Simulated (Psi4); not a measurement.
H$_{4}$HfO$_{4}$, charge +2, singlet, at a GFN2-xTB geometry of the parent state (such geometries of metal compounds can be far from the true shape) (a state made from the parent by changing its charge) (core potentials on Hf); TPSS/def2-SV(P) (Psi4 1.11).

Input for Psi4:
```
memory 2 GB

molecule {
2 1
  Hf   -0.00000000   -0.00000000   -0.00000000
  O     1.79081072   -0.22160625   -0.50114263
  H     2.00040917    0.32543936   -1.26752251
  O     0.09737753    0.18678386    1.86088304
  H     1.01629506    0.22252876    2.15215851
  O    -0.59378873    1.36890887   -1.13170657
  H    -1.45429680    1.15011577   -1.50877946
  O    -1.29439952   -1.33408649   -0.22803385
  H    -1.56240743   -1.69808389    0.62414347
}

set basis def2-sv(p)

energy('tpss')
print_variables()
```

**Question.** What does Psi4 print? Leave out banner, timings and long lists.

**Answer.** 
```
   => Loading Basis Set <=

    Name: DEF2-SV(P)
    Role: ORBITAL
    Keyword: BASIS

    !!!  WARNING: ECP capability is in beta. Please check occupations closely.  !!!

         ---------------------------------------------------------
                                   SCF
               by Justin Turney, Rob Parrish, Andy Simmonett
                          and Daniel G. A. Smith
                              RKS Reference
         ---------------------------------------------------------

  ==> Geometry <==

    Molecular point group: c1
    Full point group: C1

    Geometry (in Angstrom), charge = 2, multiplicity = 1:

       Center              X                  Y                   Z               Mass
    ------------   -----------------  -----------------  -----------------  -----------------
         HF          -0.000000000000     0.000000000645     0.000000000604   179.946557000000
         O            1.790810720000    -0.221606249355    -0.501142629396    15.994914619570
         H            2.000409170000     0.325439360645    -1.267522509396     1.007825032230
         O            0.097377530000     0.186783860645     1.860883040604    15.994914619570
         H            1.016295060000     0.222528760645     2.152158510604     1.007825032230
         O           -0.593788730000     1.368908870645    -1.131706569396    15.994914619570
         H           -1.454296800000     1.150115770645    -1.508779459396     1.007825032230
         O           -1.294399520000    -1.334086489355    -0.228033849396    15.994914619570
         H           -1.562407430000    -1.698083889355     0.624143470604     1.007825032230

  Running in c1 symmetry.

  Rotational constants: A =      0.11198  B =      0.11198  C =      0.08700 [cm^-1]
  Rotational constants: A =   3356.94559  B =   3356.94558  C =   2608.23861 [MHz]
  Nuclear repulsion =  219.342007782907132

  Charge       = 2
  Multiplicity = 1
  Electrons    = 46
  Nalpha       = 23
  Nbeta        = 23

  ==> Algorithm <==

  SCF Algorithm Type is DF.
  DIIS enabled.
  MOM disabled.
  Fractional occupation disabled.
  Guess Type is SAD.
  Energy threshold   = 1.00e-06
  Density threshold  = 1.00e-06
  Integral threshold = 1.00e-12

  ==> Primary Basis <==

  Basis Set: DEF2-SV(P)
    Blend: DEF2-SV(P)
    Number of shells: 43
    Number of basis functions: 89
    Number of Cartesian functions: 95
    Spherical Harmonics?: true
    Max angular momentum: 2

  Core potential: DEF2-SV(P)
[...]
   @DF-RKS iter  89:  -349.80059029545419    5.76771e-02   9.60462e-03 ADIIS/DIIS
   @DF-RKS iter  90:  -349.84282560090304   -4.22353e-02   9.00764e-03 ADIIS/DIIS
   @DF-RKS iter  91:  -349.86719590766489   -2.43703e-02   8.64255e-03 ADIIS/DIIS
   @DF-RKS iter  92:  -349.94626369561462   -7.90678e-02   7.32922e-03 ADIIS/DIIS
   @DF-RKS iter  93:  -349.84572990023594    1.00534e-01   8.96983e-03 ADIIS/DIIS
   @DF-RKS iter  94:  -349.80494667905043    4.07832e-02   9.54338e-03 ADIIS/DIIS
   @DF-RKS iter  95:  -349.80942120814552   -4.47453e-03   9.49067e-03 ADIIS/DIIS
   @DF-RKS iter  96:  -349.82385563298214   -1.44344e-02   9.28173e-03 ADIIS/DIIS
   @DF-RKS iter  97:  -349.85086489196982   -2.70093e-02   8.88506e-03 ADIIS/DIIS
   @DF-RKS iter  98:  -349.92871193217621   -7.78470e-02   7.62161e-03 ADIIS/DIIS
   @DF-RKS iter  99:  -349.95623068102151   -2.75187e-02   7.13690e-03 ADIIS/DIIS
   @DF-RKS iter 100:  -349.91719184084383    3.90388e-02   7.84605e-03 ADIIS/DIIS

PsiException: Could not converge SCF iterations in 100 iterations.

  Failed to converge.

Traceback (most recent call last):
  File "psi4", line 375, in <module>
  File "<string>", line 29, in <module>
  File "site-packages/psi4/driver/driver.py", line 533, in energy
  File "site-packages/psi4/driver/procrouting/proc.py", line 2760, in run_scf
  File "site-packages/psi4/driver/procrouting/proc.py", line 2047, in scf_helper
  File "site-packages/psi4/driver/procrouting/scf_proc/scf_iterator.py", line 93, in scf_compute_energy
  File "site-packages/psi4/driver/procrouting/scf_proc/scf_iterator.py", line 86, in scf_compute_energy
  File "site-packages/psi4/driver/procrouting/scf_proc/scf_iterator.py", line 609, in scf_iterate

psi4.driver.p4util.exceptions.SCFConvergenceError: Could not converge SCF iterations in 100 iterations.

Printing out the relevant lines from the Psithon --> Python processed input file:
      O    -1.29439952   -1.33408649   -0.22803385
      H    -1.56240743   -1.69808389    0.62414347
    """)
    core.IO.set_default_namespace("")
    core.set_global_option("BASIS", "def2-sv(p)")
--> energy('tpss')
    print_variables()

!-------------------------------------------------------!
!                                                       !
!  Could not converge SCF iterations in 100 iterations. !
!                                                       !
!-------------------------------------------------------!
```

The run did not converge; its last values are not results.
